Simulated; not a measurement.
Question: Calculated with a radial shooting solver on a logarithmic mesh with Libxc functionals: scalar-relativistic Kohn-Sham, LDA (Slater exchange, Perdew-Wang correlation), spin-polarised, spherical densities, finite nucleus; open shells are filled with parallel spins first (spin-orbit coupling, left out, can overturn this in heavy ions); Fermi nuclear charge, rms radius of each element as measured or else 0.836 A^(1/3) + 0.57 fm. Response by self-consistent Sternheimer equations with the Hartree and adiabatic LDA kernel, the relativistic mass of each level held fixed and spin-orbit coupling left out. For heavy and open-shell atoms this level of theory can miss by tens of per cent. Rank Sg, Xe+, Ne, Md, P3+, Pt3+ (NIST ground configurations) by static dipole polarisability, largest first.

Answer: Md 105.2, Sg 61.48, Xe+ 18.20, Pt3+ 6.496, P3+ 6.412, Ne 3.057 bohr^3.

Cost: 6 timed runs behind this took 0.25 to 2.2 s of wall time each (median 1.4 s), on one thread (processor not recorded).
